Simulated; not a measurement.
Question: Isoelectronic series with 47 electrons, all held in the configuration [Kr] 4d10 5s1, which need not be the ground one along the series. Method: Dirac Kohn-Sham, PBE, spin-unpolarised, spherical densities, finite nucleus; Fermi nuclear charge, rms radius of each element as measured or else 0.836 A^(1/3) + 0.57 fm; computed with a radial shooting solver on a logarithmic mesh with Libxc functionals. Total energies (hartree) and orbital eigenvalues (eV):

| ion | E (hartree) | 5s1/2 | 4d5/2 | 4d3/2 | 4p3/2 |
|---|---|---|---|---|---|
| Ag | -5317.13068 | -4.4058 | -7.2257 | -7.7825 | -56.9604 |
| Sn3+ | -6176.93531 | -35.9524 | -54.6225 | -55.6850 | -116.7940 |
| I6+ | -7110.51294 | -81.6922 | -123.1044 | -124.8764 | -198.3358 |
| Ba9+ | -8118.7996 | -139.6906 | -209.4873 | -212.2142 | -298.1105 |
| Sm15+ | -10364.8280 | -290.5165 | -432.1974 | -437.7644 | -548.6420 |
| Tb18+ | -11605.8621 | -383.1048 | -567.7178 | -575.2777 | -698.7095 |
| Er21+ | -12928.0126 | -487.1893 | -719.0772 | -729.0916 | -865.1364 |
| Lu24+ | -14333.5571 | -602.8993 | -886.1643 | -899.1603 | -1047.890 |
| W27+ | -15825.0242 | -730.4172 | -1068.908 | -1085.483 | -1246.983 |
| Ir30+ | -17405.0864 | -869.9675 | -1267.264 | -1288.093 | -1462.460 |
| Hg33+ | -19076.8401 | -1021.822 | -1481.207 | -1507.044 | -1694.387 |
| Bi36+ | -20843.8038 | -1186.300 | -1710.723 | -1742.409 | -1942.848 |
| Rn39+ | -22709.6263 | -1363.756 | -1955.811 | -1994.280 | -2207.947 |
| Ac42+ | -24679.5166 | -1554.644 | -2216.471 | -2262.755 | -2489.789 |
| U45+ | -26757.3081 | -1759.385 | -2492.718 | -2547.954 | -2788.507 |
| Am48+ | -28950.0353 | -1978.588 | -2784.560 | -2849.995 | -3104.227 |
| Cf51+ | -31264.7566 | -2212.905 | -3092.010 | -3169.008 | -3437.088 |
| Md54+ | -33707.7171 | -2462.973 | -3415.094 | -3505.144 | -3787.250 |
| Rf57+ | -36288.3576 | -2729.639 | -3753.828 | -3858.550 | -4154.868 |
| Bh60+ | -39017.9874 | -3013.898 | -4108.225 | -4229.374 | -4540.099 |
| Ds63+ | -41907.1322 | -3316.720 | -4478.313 | -4617.791 | -4943.124 |

Estimate the row of Pr12+.

Answer: E (hartree) -9203.0777; 5s1/2 -209.3669; 4d5/2 -312.6907; 4d3/2 -316.6654; 4p3/2 -415.0347.

Cost: 22 timed runs behind this took 0.12 to 0.17 s of wall time each (median 0.13 s), on one thread (processor not recorded).
